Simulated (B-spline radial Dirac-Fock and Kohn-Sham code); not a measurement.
**Auger decay of the N3 hole in Fm⁴⁺**

System: fermium as Fm⁴⁺, [Rn] 5f10.

Calculated with a B-spline atomic structure program, using independent-particle rates on relativistic LDA orbitals of the hole state (multipoles up to L = 3, Coulomb Auger matrix elements, transition energies from Dirac-Fock). Kinetic energies are configuration averages from the vacuum level; the two-hole energies are estimated from single-hole states.

```tsv
transition	kinetic energy (eV)	width (meV)	share (%)
N3-N5O3	18.93	1430	15.1
N3-N4O5	93.43	308	3.3
N3-N5O4	145.1	1320	13.9
N3-N5O5	160.5	1570	16.6
N3-N5P1	245.9	260	2.7
N3-N7O1	267.7	273	2.9
N3-N5P2	275.4	244	2.6
N3-N5P3	294.6	215	2.3
N3-N6O3	432.3	551	5.8
N3-N7O3	450.4	668	7.1
```

Coster-Kronig rates are the weakest part of this model and often come out 1.5 to 2.5 times too large. The listed channels hold 72 % of the non-radiative rate. Summed by principal shells, of 9.47 eV in all: NNO 79.8 %, NNP 11.6 %, NOO 6.8 %, NOP 1.1 %, NNN 0.6 %.
